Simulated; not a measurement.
Reactions of CH3AlBrCl (`[CH3][Al]([Cl])[Br]`).

Computed with an electronic-structure code on PBE0-D4/def2-TZVP structures; ΔE is electronic, products minus reactants. CCSD(T)/CBS adds triple-zeta CCSD(T) − MP2 to the extrapolated MP2 energy (def2 sets, frozen cores). This one scheme is used for every species. Double bonds are as drawn, so ΔE can hold a change between cis and trans. Elements past krypton have def2 core potentials. For Br, I, Sn outer-core shells are correlated without core-valence functions, which leaves a few kJ/mol of doubt a bond. Scalar relativity is left out up to krypton. Each species was taken in one conformer, which may not be the lowest.

| reaction | HF/CBS(def2) (eV) |
| --- | --- |
| `[CH3][Al]([Cl])[Br]` + `F/C=C/C(F)F` → `[F][Al]([Cl])[Br]` + `C/C=C/C(F)F` | -2.29 |
| `[CH3][Al]([Cl])[Br]` + `O[SiH3]` → `[CH3][Al]([Cl])[O][SiH3]` + HBr | -0.04 |
| `[CH3][Al]([Cl])[Br]` + HCl → `[CH3][Al]([Cl])[Cl]` + HBr | -0.01 |
| `[CH3][Al]([Cl])[Br]` + H₂ → `[CH3][AlH][Br]` + HCl | 1.42 |
| `[CH3][Al]([Cl])[Br]` + HCl → `[Cl][Al]([Cl])[Br]` + CH₄ | -1.70 |
| `[CH3][Al]([Cl])[Br]` + `C#CO[SiH3]` → `[SiH3][O][Al]([Cl])[Br]` + `C#CC` | -2.47 |
| `[CH3][Al]([Cl])[Br]` + `[F][Sn]([F])([F])[SH]` → `[CH3][Al]([SH])[Cl]` + `[F][Sn]([F])([F])[Br]` | 0.19 |
| `[CH3][Al]([Cl])[Br]` + H₂S → `[SH][Al]([Cl])[Br]` + CH₄ | -1.15 |
| `[CH3][Al]([Cl])[Br]` + HI → `[CH3][Al]([Cl])[I]` + HBr | 0.14 |
| `[CH3][Al]([Cl])[Br]` + `[AlH2][BH]Cl` → `[AlH2][BH][Al]([Cl])[Br]` + `CCl` | 1.70 |

(1) Give the CCSD(T)/CBS values in the same order. (Estimate.)

Largest T1 diagnostic: 0.015, for `[F][Sn]([F])([F])[SH]`.

Results:

(1) Computed: -2.26, 0.02, 0.01, 1.55, -1.57, -2.32, 0.21, -1.14, 0.09, 1.76 eV.

Wall times of runs on species here (2 to 12 atoms): PBE0-D4/def2-TZVP relaxation (26 runs), 0.15 s to 2.9 min each; PBE0-D4/def2-TZVP vibrational analysis (26 runs), 0.15 s to 3.7 min each. They ran on 2 to 4 threads of various AMD EPYC and Arm Neoverse processors (where recorded). Some hosts were shared with other jobs. The program was a development build.
